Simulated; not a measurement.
All-electron atom: Th III in [Rn] 5f1 6d1.

Method: scalar-relativistic Kohn-Sham, LDA (Slater exchange, VWN5 correlation), spin-polarised, spherical densities, point nucleus; open shells are filled with parallel spins first (spin-orbit coupling, left out, can overturn this in heavy ions); hard spherical wall at 3.5 bohr; computed with a radial shooting solver on a logarithmic mesh with Libxc functionals.

Energy parts (eV):
total: -719276.87
kinetic: 839304.04
electron-nucleus: -1815145.73
Hartree: 268554.54
exchange-correlation: -11989.73

Orbitals (lengths in bohr, moments of r in powers of bohr; <r^-3> diverges for s and p1/2; r(90%) holds 90 % of the orbital's charge):
[
 {"orbital": "1s down", "occ.": "1", "eigenvalue (eV)": "-109982.1", "r(90%)": "0.0260", "<r^-3>": "-"},
 {"orbital": "1s up", "occ.": "1", "eigenvalue (eV)": "-109982.1", "r(90%)": "0.0260", "<r^-3>": "-"},
 {"orbital": "2s up", "occ.": "1", "eigenvalue (eV)": "-20396.01", "r(90%)": "0.0924", "<r^-3>": "-"},
 {"orbital": "2s down", "occ.": "1", "eigenvalue (eV)": "-20395.97", "r(90%)": "0.0924", "<r^-3>": "-"},
 {"orbital": "2p up", "occ.": "3", "eigenvalue (eV)": "-17066.66", "r(90%)": "0.0897", "<r^-3>": "43280"},
 {"orbital": "2p down", "occ.": "3", "eigenvalue (eV)": "-17066.63", "r(90%)": "0.0897", "<r^-3>": "43280"},
 {"orbital": "3s up", "occ.": "1", "eigenvalue (eV)": "-5111.748", "r(90%)": "0.224", "<r^-3>": "-"},
 {"orbital": "3s down", "occ.": "1", "eigenvalue (eV)": "-5111.660", "r(90%)": "0.224", "<r^-3>": "-"},
 {"orbital": "3p up", "occ.": "3", "eigenvalue (eV)": "-4182.785", "r(90%)": "0.234", "<r^-3>": "10410"},
 {"orbital": "3p down", "occ.": "3", "eigenvalue (eV)": "-4182.694", "r(90%)": "0.234", "<r^-3>": "10410"},
 {"orbital": "3d up", "occ.": "5", "eigenvalue (eV)": "-3350.564", "r(90%)": "0.220", "<r^-3>": "1179"},
 {"orbital": "3d down", "occ.": "5", "eigenvalue (eV)": "-3350.481", "r(90%)": "0.220", "<r^-3>": "1179"},
 {"orbital": "4s up", "occ.": "1", "eigenvalue (eV)": "-1284.810", "r(90%)": "0.475", "<r^-3>": "-"},
 {"orbital": "4s down", "occ.": "1", "eigenvalue (eV)": "-1284.724", "r(90%)": "0.475", "<r^-3>": "-"},
 {"orbital": "4p up", "occ.": "3", "eigenvalue (eV)": "-981.2063", "r(90%)": "0.515", "<r^-3>": "2703"},
 {"orbital": "4p down", "occ.": "3", "eigenvalue (eV)": "-981.1252", "r(90%)": "0.515", "<r^-3>": "2703"},
 {"orbital": "4d up", "occ.": "5", "eigenvalue (eV)": "-666.9817", "r(90%)": "0.549", "<r^-3>": "277.6"},
 {"orbital": "4d down", "occ.": "5", "eigenvalue (eV)": "-666.8918", "r(90%)": "0.549", "<r^-3>": "277.6"},
 {"orbital": "4f up", "occ.": "7", "eigenvalue (eV)": "-330.2763", "r(90%)": "0.576", "<r^-3>": "61.14"},
 {"orbital": "4f down", "occ.": "7", "eigenvalue (eV)": "-330.1615", "r(90%)": "0.576", "<r^-3>": "61.15"},
 {"orbital": "5s up", "occ.": "1", "eigenvalue (eV)": "-284.4780", "r(90%)": "0.986", "<r^-3>": "-"},
 {"orbital": "5s down", "occ.": "1", "eigenvalue (eV)": "-284.1188", "r(90%)": "0.985", "<r^-3>": "-"},
 {"orbital": "5p up", "occ.": "3", "eigenvalue (eV)": "-191.9282", "r(90%)": "1.12", "<r^-3>": "619.4"},
 {"orbital": "5p down", "occ.": "3", "eigenvalue (eV)": "-191.4830", "r(90%)": "1.12", "<r^-3>": "620.4"},
 {"orbital": "5d up", "occ.": "5", "eigenvalue (eV)": "-92.9203", "r(90%)": "1.37", "<r^-3>": "50.32"},
 {"orbital": "5d down", "occ.": "5", "eigenvalue (eV)": "-92.3567", "r(90%)": "1.37", "<r^-3>": "50.49"},
 {"orbital": "6s up", "occ.": "1", "eigenvalue (eV)": "-50.9274", "r(90%)": "2.18", "<r^-3>": "-"},
 {"orbital": "6s down", "occ.": "1", "eigenvalue (eV)": "-50.0058", "r(90%)": "2.18", "<r^-3>": "-"},
 {"orbital": "6p up", "occ.": "3", "eigenvalue (eV)": "-28.5002", "r(90%)": "2.49", "<r^-3>": "108.2"},
 {"orbital": "6p down", "occ.": "3", "eigenvalue (eV)": "-27.4871", "r(90%)": "2.49", "<r^-3>": "108.8"},
 {"orbital": "5f up", "occ.": "1", "eigenvalue (eV)": "-7.5240", "r(90%)": "2.28", "<r^-3>": "4.447"},
 {"orbital": "5f down", "occ.": "0", "eigenvalue (eV)": "-6.6607", "r(90%)": "2.27", "<r^-3>": "4.510"},
 {"orbital": "6d up", "occ.": "1", "eigenvalue (eV)": "-3.0622", "r(90%)": "2.77", "<r^-3>": "9.952"},
 {"orbital": "6d down", "occ.": "0", "eigenvalue (eV)": "-2.0153", "r(90%)": "2.77", "<r^-3>": "9.939"},
 {"orbital": "7s up", "occ.": "0", "eigenvalue (eV)": "9.0670", "r(90%)": "2.95", "<r^-3>": "-"},
 {"orbital": "7s down", "occ.": "0", "eigenvalue (eV)": "10.0021", "r(90%)": "2.95", "<r^-3>": "-"},
 {"orbital": "7p up", "occ.": "0", "eigenvalue (eV)": "27.0432", "r(90%)": "3.00", "<r^-3>": "124.2"},
 {"orbital": "7p down", "occ.": "0", "eigenvalue (eV)": "27.9216", "r(90%)": "3.00", "<r^-3>": "123.9"},
 {"orbital": "6f up", "occ.": "0", "eigenvalue (eV)": "30.2974", "r(90%)": "2.94", "<r^-3>": "4.124"},
 {"orbital": "6f down", "occ.": "0", "eigenvalue (eV)": "31.1870", "r(90%)": "2.94", "<r^-3>": "4.097"}
]

The highest occupied level is 6d up at -3.062 eV. The configuration is held as typed, so some empty levels lie below it. The pressure on the wall is 259 GPa. Spin moment in Bohr magnetons: 2. The density falls to 0.001 e/bohr^3 at r = 3.28 bohr.

The run behind this needed 0.24 s of wall time on one thread (processor not recorded).
